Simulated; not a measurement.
Frontier orbitals of CH₅B₂ClOSi.

```xyz
11

B     0.642    0.725   -0.345
Si   -1.222   -0.398   -0.622
Cl   -1.152   -2.134   -1.689
B    -0.279   -0.195    1.085
C     1.177   -0.371    0.933
O     1.655   -0.265   -0.356
H     0.792    1.900   -0.442
H    -0.250    0.531   -1.490
H    -2.496    0.307   -0.864
H    -0.814    0.147    2.093
H     1.946   -0.247    1.697
```

Total charge 0; spin multiplicity 1. The bonds changed during the relaxation, so this is another structure than the one it started from. Geometry: relaxed with PBE0-D4/def2-TZVP. It is one conformer, not always the lowest. Basis def2-TZVPP.

Orbital energies of one run (eV). Highest occupied ones, from the top: -6.42, -7.22, -7.98, -8.34, -8.94, -9.05, -9.89, -10.59, -11.31, -11.49, -12.46, -13.21, -15.75, -16.79. Empty: -2.86, -1.48, -0.70, -0.33, 0.06, 0.37.

Problem. Which functional gave them?
A. BHLYP
B. r2SCANh
C. LDA (SPW92)
D. ωB97M-V

Solution. C. HOMO energies: LDA (SPW92) -6.42, r2SCANh -6.86, BHLYP -8.27, ωB97M-V -9.47 eV.

Wall times of runs on this molecule (11 atoms): PBE0-D4/def2-TZVPP single point, 4 s; B97M-V/def2-TZVPP single point, 12 s; PBE0-D4/def2-TZVP relaxation, 45 s; PBE0-D4/def2-TZVP vibrational analysis, 3.6 min. They ran on 4 threads of Arm Neoverse V1. The hosts were shared, and the program was a development build.
